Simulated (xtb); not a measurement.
xtb input (GFN1-xTB):

```bash
xtb mol.xyz --gfn 1 --sp --chrg 0 --uhf 0
```
mol.xyz:
```
5

C      1.30797626    -0.11530799    -0.13642293
C      0.12161185    -0.00590488    -0.01561909
O     -1.16888275     0.18455828     0.07224284
H      2.35837514    -0.21907017    -0.23917863
H     -1.58484181    -0.53011876     0.57348801
```

Output:

```
           -------------------------------------------------
          |                Calculation Setup                |
           -------------------------------------------------

           -------------------------------------------------
          |                 G F N 1 - x T B                 |
           -------------------------------------------------

        Reference                      10.1021/acs.jctc.7b00118
      * Hamiltonian:
        H0-scaling (s, p, d)           1.850000    2.250000    2.000000
        zeta-weighting                 0.000000
      * Dispersion:
        s8                             2.400000
        a1                             0.630000
        a2                             5.000000
        s9                             0.000000
      * Repulsion:
        kExp                           1.500000
        rExp                           1.000000
      * Coulomb:
        alpha                          2.000000
        third order                    atomic
        anisotropic                    false
      * Halogen bond correction:
        rad-scale                      1.300000
        damping                        0.440000

          ...................................................
          :                      SETUP                      :
          :.................................................:
          :  # basis functions                  16          :
          :  # atomic orbitals                  16          :
          :  # shells                           10          :
          :  # electrons                        16          :
          :  # halogen bonds                     0          :
          :  max. iterations                   250          :
          :  Hamiltonian                  GFN1-xTB          :
          :  restarted?                      false          :
          :  GBSA solvation                  false          :
          :  PC potential                    false          :
          :  electronic temp.          300.0000000     K    :
          :  accuracy                    1.0000000          :
          :  -> integral cutoff          0.2500000E+02      :
          :  -> integral neglect         0.1000000E-07      :
          :  -> SCF convergence          0.1000000E-05 Eh   :
          :  -> wf. convergence          0.2000000E-04 e    :
          :  Broyden damping             0.4000000          :
          :  net charge                          0          :
          :  unpaired electrons                  0          :
          ...................................................

 iter      E             dE          RMSdq      gap      omega  full diag
   1    -10.0509018 -0.100509E+02  0.982E+00    7.21       0.0  T
   2    -10.0808210 -0.299192E-01  0.564E+00    6.90       1.0  T
   3    -10.0786679  0.215306E-02  0.278E+00    6.99       1.0  T
   4    -10.0872715 -0.860359E-02  0.111E-01    6.91       1.0  T
   5    -10.0872965 -0.250238E-04  0.408E-02    6.92       1.1  T
   6    -10.0872990 -0.248187E-05  0.297E-03    6.92      15.1  T
   7    -10.0872990 -0.367903E-07  0.344E-04    6.92     130.0  T
   8    -10.0872990 -0.694627E-10  0.958E-05    6.92     466.6  T
   9    -10.0872990 -0.635225E-11  0.360E-05    6.92    1243.7  T

   *** convergence criteria satisfied after 9 iterations ***

         #    Occupation            Energy/Eh            Energy/eV
      -------------------------------------------------------------
         1        2.0000           -0.8154643             -22.1899
         2        2.0000           -0.6799622             -18.5027
         3        2.0000           -0.6358922             -17.3035
         4        2.0000           -0.6077951             -16.5389
         5        2.0000           -0.5881968             -16.0056
         6        2.0000           -0.5499386             -14.9646
         7        2.0000           -0.4479996             -12.1907
         8        2.0000           -0.4336774             -11.8010 (HOMO)
         9                         -0.1795281              -4.8852 (LUMO)
        10                         -0.1634247              -4.4470
        11                         -0.1452756              -3.9531
        12                         -0.0865908              -2.3563
        13                          0.0963018               2.6205
       ...                                ...                  ...
        16                          1.5176177              41.2965
      -------------------------------------------------------------
                  HL-Gap            0.2541493 Eh            6.9158 eV
             Fermi-level           -0.3066027 Eh           -8.3431 eV

 SCC (total)                   0 d,  0 h,  0 min,  0.002 sec
 SCC setup                      ...        0 min,  0.000 sec (  2.904%)
 Dispersion                     ...        0 min,  0.000 sec (  1.176%)
 classical contributions        ...        0 min,  0.000 sec (  0.776%)
 integral evaluation            ...        0 min,  0.000 sec ( 21.726%)
 iterations                     ...        0 min,  0.001 sec ( 38.125%)
 molecular gradient             ...        0 min,  0.001 sec ( 31.515%)
 printout                       ...        0 min,  0.000 sec (  3.482%)

         :::::::::::::::::::::::::::::::::::::::::::::::::::::
         ::                     SUMMARY                     ::
         :::::::::::::::::::::::::::::::::::::::::::::::::::::
         :: total energy              -9.921140772926 Eh    ::
         :: gradient norm              0.008856177281 Eh/a0 ::
         :: HOMO-LUMO gap              6.915755039729 eV    ::
         ::.................................................::
         :: SCC energy               -10.087299046307 Eh    ::
         :: -> electrostatic           0.033353429333 Eh    ::
         :: repulsion energy           0.166952038973 Eh    ::
         :: dispersion energy         -0.000793765592 Eh    ::
         :: halogen bond corr.         0.000000000000 Eh    ::
         :: add. restraining           0.000000000000 Eh    ::
         :: total charge              -0.000000000000 e     ::
         :::::::::::::::::::::::::::::::::::::::::::::::::::::

           -------------------------------------------------
          |                Property Printout                |
           -------------------------------------------------

    * Orbital Energies and Occupations

         #    Occupation            Energy/Eh            Energy/eV
      -------------------------------------------------------------
         1        2.0000           -0.8154643             -22.1899
         2        2.0000           -0.6799622             -18.5027
         3        2.0000           -0.6358922             -17.3035
         4        2.0000           -0.6077951             -16.5389
         5        2.0000           -0.5881968             -16.0056
         6        2.0000           -0.5499386             -14.9646
         7        2.0000           -0.4479996             -12.1907
         8        2.0000           -0.4336774             -11.8010 (HOMO)
         9                         -0.1795281              -4.8852 (LUMO)
        10                         -0.1634247              -4.4470
        11                         -0.1452756              -3.9531
        12                         -0.0865908              -2.3563
        13                          0.0963018               2.6205
        14                          0.3469563               9.4412
        15                          0.3960267              10.7764
        16                          1.5176177              41.2965
      -------------------------------------------------------------
                  HL-Gap            0.2541493 Eh            6.9158 eV
Note: The following floating-point exceptions are signalling: IEEE_DENORMAL
normal termination of xtb
             Fermi-level           -0.3066027 Eh           -8.3431 eV

  Mulliken/CM5 charges         n(s)   n(p)   n(d)
     1C    -0.21453 -0.26486   1.069  3.145  0.000
     2C     0.24953  0.26881   0.978  2.772  0.000
     3O    -0.48191 -0.67661   1.679  4.803  0.000
     4H     0.07592  0.13024   0.924  0.000  0.000
     5H     0.37099  0.54242   0.629  0.000  0.000

Wiberg/Mayer (AO) data.
largest (>0.10) Wiberg bond orders for each atom

 ---------------------------------------------------------------------------
     #   Z sym  total        # sym  WBO       # sym  WBO       # sym  WBO
 ---------------------------------------------------------------------------
     1   6 C    3.961 --     2 C    2.798     4 H    0.981     3 O    0.152
     2   6 C    3.905 --     1 C    2.798     3 O    1.100
     3   8 O    2.098 --     2 C    1.100     5 H    0.839     1 C    0.152
     4   1 H    0.991 --     1 C    0.981
     5   1 H    0.873 --     3 O    0.839
 ---------------------------------------------------------------------------

Topologies differ in total number of bonds
Writing topology from bond orders to xtbtopo.mol

 dipole moment from electron density (au)
     X       Y       Z
  -0.2754  -0.7352   0.4916  total (Debye):    2.354

           -------------------------------------------------
          | TOTAL ENERGY               -9.921140772926 Eh   |
          | GRADIENT NORM               0.008856177281 Eh/α |
          | HOMO-LUMO GAP               6.915755039729 eV   |
           -------------------------------------------------

------------------------------------------------------------------------
------------------------------------------------------------------------
 total:
 SCF:
```
